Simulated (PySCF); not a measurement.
Ranking problems on computed properties.

All species are isolated and taken at one optimised geometry, non-relativistic unless stated; the electronic structure was computed with PySCF and density fitting.

The conformers computed, where there is a choice (atom-mapped SMILES and torsion angles):
- `[CH2:1]=[N:2][CH2:3][CH2:4][CH3:5]`: C1–N2–C3–C4 -125°, N2–C3–C4–C5 65°
- `[CH3:1]/[CH:2]=[CH:3]\[CH2:4][Cl:5]`: C2–C3–C4–Cl5 117°
- `[CH3:1][CH2:2][O:3][C:4]([SiH3:5])([SiH3:6])[SiH3:7]`: C1–C2–O3–C4 -179°, C2–O3–C4–Si5 -178°
- `[CH3:1][CH2:2][c:3]1[cH:4][cH:5][c:6]([CH3:7])[n:8][n:9]1`: C1–C2–C3–C4 -85°
- `[CH3:1][NH:2][OH:3]`: H–O3–N2–C1 120°
- `[O:1]=[C:2]([Br:3])[c:4]1[cH:5][c:6]([F:7])[cH:8][o:9]1`: O1–C2–C4–C5 1°

Problem. Rank by smallest rotational constant, highest first (PBE0-D3(BJ)/def2-SVP).
A. `C[C@@H]1C[C@H]1Cl` (C4H7Cl)
B. `CNO` (CH5NO)
C. `C=NCCC` (C4H9N)
D. `c1(C)[cH+]c1F` ([C4H4F]+)
E. `CCOC([SiH3])([SiH3])[SiH3]` (C3H14OSi3)
F. `CCc1ccc(C)nn1` (C7H10N2)
G. `C/C=C\CCl` (C4H7Cl)

Solution. B (8.874 GHz), D (2.933 GHz), C (2.726 GHz), A (2.001 GHz), G (1.655 GHz), E (0.953 GHz), F (0.886 GHz).

Problem. Rank by vertical ionisation energy, highest first (ΔSCF CAM-B3LYP/def2-SVPD at PBE0-D3(BJ)/def2-SVP geometries).
A. `O=C(Br)c1cc(F)co1`
B. `Cc1[cH+]c1F`
C. `c1(C)ccc(nn1)CC`
D. `CCOC([SiH3])([SiH3])[SiH3]`
E. `C/C=C\CCl`
F. `C[C@@H]1C[C@H]1Cl`

Solution. B (18.83 eV), F (10.02 eV), A (9.75 eV), E (9.63 eV), D (9.01 eV), C (8.54 eV).

Problem. Give the two extremes of that set in kJ/mol.

Solution. `CCc1ccc(C)nn1`: 824 kJ/mol; `Cc1[cH+]c1F`: 1817 kJ/mol.

Problem. Rank by electronic spatial extent ⟨r²⟩ about the centre of nuclear charge, highest first (CAM-B3LYP/def2-SVPD at PBE0-D3(BJ)/def2-SVP geometries).
A. `C[C@@H]1C[C@H]1Cl`
B. `O=C(Br)c1cc(F)co1`
C. `C/C=C\CCl`
D. `c1(c([cH+]1)F)C`

Solution. B (1972 bohr²), C (736 bohr²), A (629 bohr²), D (397 bohr²).

Problem. Rank by HOMO–LUMO gap, highest first (CAM-B3LYP/def2-SVPD at PBE0-D3(BJ)/def2-SVP geometries).
A. `CCC1=NN=C(C)C=C1`
B. `[F][Ge]([F])([F])[F]`
C. `ClC/C=C\C`
D. `c1c(occ1F)C(=O)Br`

Solution. B (13.21 eV), C (9.52 eV), A (7.72 eV), D (7.55 eV).

Problem. Rank by HOMO energy, highest first (CAM-B3LYP/def2-SVPD at PBE0-D3(BJ)/def2-SVP geometries).
A. `O=C(Br)C1=CC(F)=CO1`
B. `CCC1=NN=C(C)C=C1`
C. `CC1=C(F)[CH+]1`
D. `C/C=C\CCl`

Solution. B (-7.95 eV), D (-8.79 eV), A (-9.03 eV), C (-17.53 eV).

Problem. By how much do the two ends of that ranking differ?

Solution. By 9.58 eV, between `CCc1ccc(C)nn1` and `Cc1[cH+]c1F`.

Problem. Rank by lowest singlet excitation, lowest first (TDDFT CAM-B3LYP/def2-SVPD at PBE0-D3(BJ)/def2-SVP geometries).
A. `CCc1ccc(C)nn1` (C7H10N2)
B. `[F][Ge]([F])([F])[F]` (GeF4)
C. `C=NCCC` (C4H9N)
D. `O=C(Br)c1cc(F)co1` (C5H2BrFO2)
E. `CNO` (CH5NO)
F. `c1(C)[cH+]c1F` ([C4H4F]+)
G. `C[C@H]1[C@H](Cl)C1` (C4H7Cl)

Solution. A (3.68 eV), D (4.45 eV), C (4.91 eV), E (6.36 eV), G (6.89 eV), F (7.00 eV), B (8.95 eV).

Problem. By how much do the two ends of that ranking differ?

Solution. By 5.27 eV, between `[F][Ge]([F])([F])[F]` and `CCc1ccc(C)nn1`.

Wall time of the runs: PBE0-D3(BJ)/def2-SVP geometry optimisation (7 runs, 8 to 21 atoms), 8.2 s to 4.4 min each; TDDFT CAM-B3LYP/def2-SVPD (9 runs, 5 to 21 atoms), 17 s to 8.7 min each. They ran on one thread of various Arm Neoverse and Intel Xeon processors (where recorded). The times give a sense of scale, and aren't a controlled comparison. Some hosts were shared with other jobs.
